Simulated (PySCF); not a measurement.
# Spinor energies of Rn⁺ (radon, charge +1)

Start: [Xe] 4f14 5d10 6s2 6p5; 6p1/2 filled at m_j = -1/2, +1/2; 6p3/2 filled at m_j = -1/2, +1/2, +3/2. Calculated with PySCF 2.14 in x2c-TZVPall-2c (11s11p9d3f, 110 functions): generalised Hartree-Fock with the X2C-1e Hamiltonian and a Gaussian nucleus; one run each with spin-orbit coupling (SO) switched off, then screened by Boettger's factors.

```
spinor shell  electrons  ε, spin-free (eV)  ε, screened SO (eV)  weight of nominal j (screened SO)  rms radius, screened SO (bohr)
       1s1/2          2           -98992.7             -98940.5                              1.000                          0.0169
       2s1/2          2           -18201.5             -18184.8                              1.000                          0.0683
       2p1/2          2           -15465.5             -17470.1                              1.000                          0.0575
       2p3/2          4           -15465.5             -14715.5                              1.000                          0.0663
       3s1/2          2            -4549.1              -4543.3                              1.000                           0.174
       3p1/2          2            -3764.6              -4220.4                              1.000                           0.166
       3p3/2          4            -3764.6              -3589.4                              1.000                           0.183
       3d3/2          4            -2995.1              -3071.5                              1.000                           0.160
       4s1/2          2            -1134.0              -1131.9                              1.000                           0.379
       4p1/2          2            -872.99              -988.60                              1.000                           0.381
       4p3/2          4            -872.99              -827.79                              1.000                           0.416
       4d3/2          4            -578.33              -595.73                              1.000                           0.421
       4d5/2          6            -578.33              -564.94                              1.000                           0.431
       4f5/2          6            -256.42              -259.31                              1.000                           0.440
       4f7/2          8            -256.42              -252.22                              1.000                           0.443
       5s1/2          2            -238.58              -237.84                              1.000                           0.821
       5p1/2          2            -159.69              -183.43                              1.000                           0.872
       5p3/2          4            -159.69              -149.94                              1.000                           0.951
       5d3/2          4            -66.486              -68.982                              1.000                            1.13
       5d5/2          6            -66.486              -64.061                              1.000                            1.16
       6s1/2          2            -37.671              -37.478                              1.000                            2.00
       6p1/2          2            -20.140              -23.157                              0.990                            2.31
       6p3/2          3            -20.140              -18.784                              0.993                            2.60
```

(1) Where does 3d5/2 lie, and what is the 3d spin-orbit splitting (screened SO)?

| quantity | spin-free | screened SO |
| --- | --- | --- |
| E (hartree) | -23536.53356 | -23589.14395 |
| M_J | 3/2 | 3/2 |
| ⟨J²⟩ | 3.762 | 3.760 |
| ⟨L²⟩ | 2.009 | 2.286 |
| ⟨S²⟩ | 0.753 | 1.034 |

Each row is a mean over spinors that exchange with the open shell spreads, by up to 2.224 eV (6s1/2).

Breit and QED terms are absent; they matter most for the inner s and p1/2 levels.

Densities and radii are taken from the X2C orbitals without a picture-change correction, which distorts them close to the nucleus.

Without spin-orbit coupling the j labels of p, d and f shells carry no meaning; the spin-free column gives the mean over the occupied spinors of each nl shell.

## Answers

(1) At -2939.6 eV, 131.83 eV above 3d3/2.
